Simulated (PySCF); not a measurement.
Al(Me)2(F) (C2H6AlF), SMILES [CH3][Al]([CH3])[F]. Heavy atoms are numbered as in [Al:1]([CH3:2])([CH3:6])[F:10]. Hydrogens are named by the atom that carries them.

Coordinates come from a B3LYP-D3(BJ)/def2-SVP optimisation. The isomer is the one that the SMILES or the coordinates give; other isomers of the formula were not compared.

The numbers are results of CAM-B3LYP/def2-TZVP in PySCF, not measurements.

Atomic charges (e), one atom of each kind:

| atom | IAO | meta-Löwdin | Löwdin |
|---|---|---|---|
| Al1 | 1.29 | 1.10 | 0.18 |
| C2 (CH3) | -0.82 | -0.66 | -0.49 |
| H on C2 | 0.15 | 0.12 | 0.14 |
| F10 | -0.58 | -0.55 | -0.04 |
